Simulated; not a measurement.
Gas-phase electronic energies from the program, PBE0-D4/def2-TZVP geometries. CCSD(T)/CBS is the MP2 limit (def2-TZVPP, def2-QZVPP) plus CCSD(T) − MP2 in def2-TZVPP, frozen cores. This one scheme is used for every species. Functionals use def2-TZVPP. B3LYP here is the variant with VWN-RPA as its local correlation; programs differ in this. Each species was taken in one conformer, which may not be the lowest.

Reaction (substitution at a C–S bond): `BCSC[SiH3]` + `C#CO` → `C#COC[SiH3]` + `BCS`

Problem. Is it downhill or uphill in electronic energy at CCSD(T)/CBS, and by how much? (Best estimate.)

Solution. Computed: Uphill: ΔE = +0.60 eV.

Problem. What do these levels give: PBE0-D4, ωB97X-V, PBE, B3LYP, HF/def2-TZVPP, HF/CBS(def2)? (An estimate is asked.)

Solution. The program gave: PBE0-D4 0.60, ωB97X-V 0.53, PBE 0.54, B3LYP 0.46, HF/def2-TZVPP 0.44, HF/CBS(def2) 0.44 eV.

Largest T1 diagnostic among the species: 0.013.

From PBE to PBE0 (25 % exact exchange), in def2-TZVPP and without D4, ΔE moves by +0.03 eV. In def2-TZVPP, CCSD(T) changes the Hartree–Fock value by +0.12 eV (the triples alone add +0.01 eV) and MP2 changes it by +0.20 eV. The D4 term adds +0.05 eV with B3LYP and +0.03 eV with PBE0; it sums over pairs of atoms, weighted by their polarisabilities, and B3LYP, whose exchange is more repulsive, gets the larger term.

Wall-clock times of runs on species here (5 to 14 atoms): PBE0-D4/def2-TZVPP single point (4 runs), 0.45 to 4 s each; MP2/def2-QZVPP single point (3 runs), 12 to 32 s each; PBE0-D4/def2-TZVP relaxation (4 runs), 3.5 to 80 s each; CCSD(T)/def2-TZVPP single point (4 runs), 2.7 s to 11 min each. They ran on 2 to 4 threads of various AMD EPYC and Arm Neoverse processors. The hosts were shared, so the times are rough. The program was a development build.
